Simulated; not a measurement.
Reactions of C2H9NSi2, SMILES `CC([SiH3])=N[SiH3]`.

Gas-phase electronic energies from the program, PBE0-D4/def2-TZVP geometries. CCSD(T)/CBS is the MP2 limit (def2-TZVPP, def2-QZVPP) plus CCSD(T) − MP2 in def2-TZVPP, frozen cores. This one scheme is used for every species. Double bonds are as drawn, so ΔE can hold a change between cis and trans. Functionals use def2-TZVPP. Elements past krypton have def2 core potentials. For Ga, Sb outer-core shells are correlated without core-valence functions, which leaves a few kJ/mol of doubt a bond. Scalar relativity is left out up to krypton. Each species was taken in one conformer, which may not be the lowest.

| reaction | B2PLYP (kJ/mol) | MP2/CBS(def2) (kJ/mol) | CCSD(T)/CBS(def2) (kJ/mol) |
| --- | --- | --- | --- |
| `C/C([SiH3])=N\[SiH3]` + `[OH][GaH][F]` → `[F][GaH][O][SiH3]` + `CC(=N)[SiH3]` | -80 | -77 | -79 |
| `C/C([SiH3])=N\[SiH3]` + `CSCS` → `CSCS[SiH3]` + `CC(=N)[SiH3]` | -26 | -37 | -35 |
| `C/C([SiH3])=N\[SiH3]` + `O[Si](Cl)(Cl)Cl` → `[SiH3]O[Si](Cl)(Cl)Cl` + `C/C=N\[SiH3]` | -126 | -125 | -123 |
| `C/C([SiH3])=N\[SiH3]` + `CO[SiH2][AlH2]` → `[AlH2][SiH2]O[SiH3]` + `CC(C)=N[SiH3]` | -192 | -203 | -194 |
| `C/C([SiH3])=N\[SiH3]` + `C#C/C=C/C` → `C#C/C=C\[SiH3]` + `C/N=C(\C)[SiH3]` | 72 | 69 | 66 |
| `C/C([SiH3])=N\[SiH3]` + `[SiH3]P` → `[SiH3]P[SiH3]` + `C/C=N\[SiH3]` | -43 | -48 | -46 |
| `C/C([SiH3])=N\[SiH3]` + `N[SiH](O)S` → `N[SiH](O)S[SiH3]` + `C/C=N\[SiH3]` | -79 | -86 | -81 |
| `C/C([SiH3])=N\[SiH3]` + `CO[SiH](O)O` → `CO[SiH](O)O[SiH3]` + `CC(=N)[SiH3]` | -78 | -77 | -79 |
| `C/C([SiH3])=N\[SiH3]` + `COB(O)F` → `COB(F)O[SiH3]` + `C/C=N\[SiH3]` | -110 | -107 | -106 |
| `C/C([SiH3])=N\[SiH3]` + `[CH3][SbH][NH2]` → `[NH2][SbH][SiH3]` + `CC(C)=N[SiH3]` | -38 | -37 | -38 |

Largest T1 diagnostic: 0.015, for `[OH][GaH][F]`.

Wall times of runs on species here (5 to 14 atoms): PBE0-D4/def2-TZVPP single point (25 runs), 1.2 to 6 s each on 2 to 4 threads, plus one NVIDIA H100 GPU for 2 of the runs; PBE0-D4/def2-TZVP vibrational analysis (18 runs), 32 s to 4.4 min each on 2 to 4 threads, plus one NVIDIA H100 GPU for one of the runs. They ran on various AMD EPYC, Arm Neoverse and Intel Xeon processors (where recorded). Some hosts and some GPUs were shared, so the times are rough. The program was a development build.
